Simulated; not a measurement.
The numbers below are computed, except where a source is named.
Species: Bk0.5+. Configuration: [Hg] 5f(up 4.5, down 4.5) 7s2 6p(up 3, down 2.5) (fractional occupations, a model configuration). Level of theory: scalar-relativistic Kohn-Sham, LDA (Slater exchange, Perdew-Wang correlation), spin-polarised, spherical densities, finite nucleus; Fermi nuclear charge, rms radius 5.82 fm (estimated from 0.836 A^(1/3) + 0.57 fm) (a radial shooting solver on a logarithmic mesh with Libxc functionals).

Local quantities along the radius. ELF = 1/(1 + alpha^2) is the electron localisation function; alpha = (tau - tau_W)/tau_unif compares the Pauli kinetic energy density with that of the uniform gas (summed over spins). tau is taken from the large components.

r (bohr),ELF,alpha
0.0008349,1.000,0.01853
0.00115,1.000,0.02190
0.001571,0.999,0.02691
0.002163,0.999,0.03520
0.002979,0.998,0.04968
0.004102,0.994,0.07732
0.005649,0.982,0.1361
0.007718,0.932,0.2705
0.01063,0.732,0.6057
0.01464,0.408,1.205
0.02016,0.361,1.331
0.02776,0.609,0.8016
0.03792,0.746,0.5828
0.05222,0.564,0.8798
0.07192,0.353,1.353
0.09904,0.626,0.7734
0.1364,0.633,0.7610
0.1863,0.315,1.476
0.2566,0.648,0.7376
0.3534,0.620,0.7822
0.4866,0.304,1.513
0.6702,0.629,0.7686
0.9229,0.487,1.027
1.261,0.446,1.113
1.736,0.466,1.070
2.391,0.214,1.915
3.293,0.228,1.840
4.535,0.702,0.6510
6.195,0.879,0.3717
8.532,0.726,0.6144

On this mesh the ELF has minima near r = 0.017, 0.072, 0.19, 0.49, 1.1, 2.8 bohr, which separate the shells, and maxima near 0.038 (0.75), 0.12 (0.70), 0.30 (0.71), 0.67 (0.63), 1.5 (0.49), 6.2 (0.88).

Time and hardware: the calculation behind this took 0.36 s of wall time on one thread of Intel Xeon Platinum 8488C. The host was shared with other jobs, which can slow a run.
